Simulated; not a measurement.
Gas-phase electronic energies from the program, PBE0-D4/def2-TZVP geometries. CCSD(T)/CBS adds triple-zeta CCSD(T) − MP2 to the extrapolated MP2 energy (def2 sets, frozen cores). This one scheme is used for every species. Functionals use def2-TZVPP. B3LYP here is the variant with VWN-RPA as its local correlation; programs differ in this. def2 core potentials past Kr. For Sn outer-core shells are correlated without core-valence functions, which leaves a few kJ/mol of doubt a bond. Each species was taken in one conformer, which may not be the lowest.

Consider the ligand exchange at the Sn–C bond: `[OH][SnH]([F])[CH2]Cl` + NH₃ → `[NH2][SnH]([OH])[F]` + `CCl`.

```json
{"level": "r2SCAN-D4", "ΔE (kJ/mol)": "-28.4", "difference from CCSD(T)/CBS": "-1.4"}
{"level": "B3LYP-D4", "ΔE (kJ/mol)": "-28.6", "difference from CCSD(T)/CBS": "-1.6"}
{"level": "r2SCAN0", "ΔE (kJ/mol)": "-30.6", "difference from CCSD(T)/CBS": "-3.6"}
{"level": "BHLYP", "ΔE (kJ/mol)": "-37.4", "difference from CCSD(T)/CBS": "-10.4"}
{"level": "LC-ωPBE", "ΔE (kJ/mol)": "-33.6", "difference from CCSD(T)/CBS": "-6.6"}
{"level": "HF/def2-SVP", "ΔE (kJ/mol)": "-38.7", "difference from CCSD(T)/CBS": "-11.7"}
{"level": "CCSD/def2-SVP", "ΔE (kJ/mol)": "-30.7", "difference from CCSD(T)/CBS": "-3.7"}
{"level": "SCS-MP2/def2-TZVPP", "ΔE (kJ/mol)": "-31.8", "difference from CCSD(T)/CBS": "-4.8"}
{"level": "CCSD/def2-TZVPP", "ΔE (kJ/mol)": "-30.6", "difference from CCSD(T)/CBS": "-3.6"}
{"level": "HF/CBS(def2)", "ΔE (kJ/mol)": "-46.2", "difference from CCSD(T)/CBS": "-19.2"}
{"level": "CCSD(T)/CBS", "ΔE (kJ/mol)": "-27.0", "difference from CCSD(T)/CBS": "0"}
```

Largest T1 diagnostic among the species: 0.014.

From BLYP to BHLYP (50 % exact exchange), in def2-TZVPP and without D4, ΔE moves by −4.8 kJ/mol. The D4 term adds +5.2 kJ/mol with B3LYP and +3.0 kJ/mol with PBE0; it sums over pairs of atoms, weighted by their polarisabilities, and B3LYP, whose exchange is more repulsive, gets the larger term. Leaving LDA and LC-ωPBE aside and taking each functional with its dispersion term where it has one, the values, not all of them listed here, spread over 9.4 kJ/mol, from B2PLYP to PBE-D4. LDA lies +4.3 kJ/mol from PBE without D4.

CCSD(T)/CBS has its own doubt, a few kJ/mol and more with outer-core shells, so smaller differences from it don't rank the levels.

Wall times of runs on species here (4 to 9 atoms): PBE-D4/def2-TZVPP single point (4 runs), 1.1 to 2.6 s each; LC-wPBE/def2-TZVPP single point (3 runs), 0.75 to 2.8 s each; B3LYP-D4/def2-TZVPP single point (4 runs), 0.83 to 4.9 s each; r2SCAN-D4/def2-TZVPP single point (4 runs), 1.4 to 5.5 s each; PBE0-D4/def2-TZVP relaxation (4 runs), 2.4 to 39 s each; CCSD(T)/def2-TZVPP single point (4 runs), 1.6 s to 4.4 min each. They ran on 2 to 4 threads of various AMD EPYC and Arm Neoverse processors (where recorded). Some hosts were shared, so the times are rough. The program was a development build.
